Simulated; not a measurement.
`O/C=N/BF` + NH₃ → `N/C=N/BF` + H₂O  (substitution at a C–O bond)

Isolated molecules relaxed with PBE0-D4/def2-TZVP; ΔE leaves out vibrations. CBS: MP2 limit from def2 TZ/QZ plus the TZ coupled-cluster correction, frozen cores. This one scheme is used for every species. Double bonds are as drawn, so ΔE can hold a change between cis and trans. DFT in def2-TZVPP. HSE06 is defined as in plane-wave codes. One conformer a species, not always the lowest.

Q: Is it downhill or uphill in electronic energy at CCSD(T)/CBS, and by how much? (Best estimate.)

A: The calculation gave: Downhill: ΔE = -2.9 kcal/mol.

Q: What do these levels give: PBE-D4, BLYP-D4, r2SCAN-D4, r2SCAN0-D4, HSE06-D4, BHLYP-D4, CAM-B3LYP-D4, ωB97M-V, HSE06, BHLYP, CCSD(T)/def2-SVP, HF/CBS(def2)? (An estimate is asked.)

A: the program gave: PBE-D4 -1.5, BLYP-D4 -1.0, r2SCAN-D4 -2.0, r2SCAN0-D4 -2.9, HSE06-D4 -2.6, BHLYP-D4 -2.9, CAM-B3LYP-D4 -1.7, ωB97M-V -2.2, HSE06 -2.3, BHLYP -2.5, CCSD(T)/def2-SVP -0.1, HF/CBS(def2) -3.4 kcal/mol.

Q: What do rigid-rotor, harmonic-oscillator terms from PBE0-D4/def2-TZVP frequencies (298.15 K, 1 bar) make of the CCSD(T)/CBS value? (Estimate.)

A: Computed: ΔZPE = -0.6 kcal/mol, ΔH = -3.3 kcal/mol, ΔS = -5 J/(mol·K), ΔG = -3.0 kcal/mol.

Largest T1 diagnostic among the species: 0.015.

At CCSD(T), def2-SVP lies +2.8 kcal/mol from the extrapolated value and def2-TZVPP +0.8 kcal/mol. From r2SCAN to r2SCAN0 (25 % exact exchange), in def2-TZVPP and without D4, ΔE moves by −0.9 kcal/mol.

Wall times of runs on species here (3 to 9 atoms): BLYP-D4/def2-TZVPP single point (4 runs), 0.2 to 2.8 s each; BHLYP-D4/def2-TZVPP single point (4 runs), 0.25 to 3.6 s each; B97M-V/def2-TZVPP single point (4 runs), 0.55 to 11 s each; PBE0-D4/def2-TZVP vibrational analysis (4 runs), 0.8 s to 2.6 min each. They ran on 2 threads of various AMD EPYC and Arm Neoverse processors (where recorded). Some hosts were shared with other jobs. The program was a development build.
